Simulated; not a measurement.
One composition, many first guesses: GaF2(OH). Multiplicity 1 throughout.

Level of theory: PBE0-D3(BJ)/def2-TZVP, restricted.

```
                               start                                                                                                    first stationary point              final structure  point group  ΔE (kcal/mol)
-  ---------------------------------  ------------------------------------------------------------------------------------------------------------------------  ---------------------------  -----------  -------------
A                T-shaped, trans F/O                                                                                                                   minimum  same bonds, trigonal planar           Cs            0.0
B                T-shaped, trans F/F                                                                                                                   minimum  same bonds, trigonal planar           Cs            0.0
C                    trigonal planar  first-order saddle (Cs; trigonal planar; against the end: another conformation, F–Ga–O–H torsions 92/93° against 0/180°)  same bonds, trigonal planar           Cs            0.0
D  pyramidal, angles summing to 284°                                                                                                                   minimum  same bonds, trigonal planar           Cs            0.0
```

A symmetric start tends to keep its symmetry and may stop on a saddle point; such points were followed down their imaginary modes. ΔE is the electronic energy of the final structure above the lowest one found. Bonds are judged by distance (1.2 times the sum of covalent radii, 1.32 for bridging hydrogen, 1.5 where pieces are held stiffly; atoms across a flat four-ring of two O, N, S or halogen bridges, and doubly bridged s-block atoms, are not joined). An optimiser finds the nearest stationary point, so a lower structure may exist.
